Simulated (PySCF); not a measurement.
Someone meant to run HF/pcseg-1 (PySCF) on HCl2OTi (SMILES [OH][Ti+]([Cl])[Cl]), charge +1, singlet, geometry from GFN2-xTB (such geometries of metal compounds can be far from the true shape) (the multiplicity is a formal guess).

The PySCF input:
```python
from pyscf import gto, scf

mol = gto.Mole()
mol.atom = '''
    Ti    0.12390598    0.11494892    0.56608490
    Cl   -1.28243410   -1.29189440   -0.14479010
    Cl    0.22989792    1.49208641   -1.03198747
    O     1.59064046   -0.61057994    0.82154334
    H     2.44206012   -1.04750071    0.97900448
'''
mol.basis = 'pcseg-1'
mol.charge = 2
mol.verbose = 4
mol.build()

mf = scf.RHF(mol)
mf.kernel()
mf.analyze()
```

What the program printed (banner, timings and long lists left out):

```
Traceback (most recent call last):
  File "input.py", line 14, in <module>
  File "site-packages/pyscf/gto/mole.py", line 2604, in build
  File "site-packages/pyscf/gto/mole.py", line 2392, in nelec
RuntimeError: Electron number 63 and spin 0 are not consistent
Note mol.spin = 2S = Nalpha - Nbeta, not 2S+1
```

Problem. Why isn't this the intended calculation, and what should change?

Solution. The charge was typed as 2. The program stops before any SCF cycle: `RuntimeError: Electron number 63 and spin 0 are not consistent`. Mend: charge=1.
```diff
 mol.basis = 'pcseg-1'
-mol.charge = 2
+mol.charge = 1
 mol.build()
```
The mended run converges to -1842.46249 Eh.
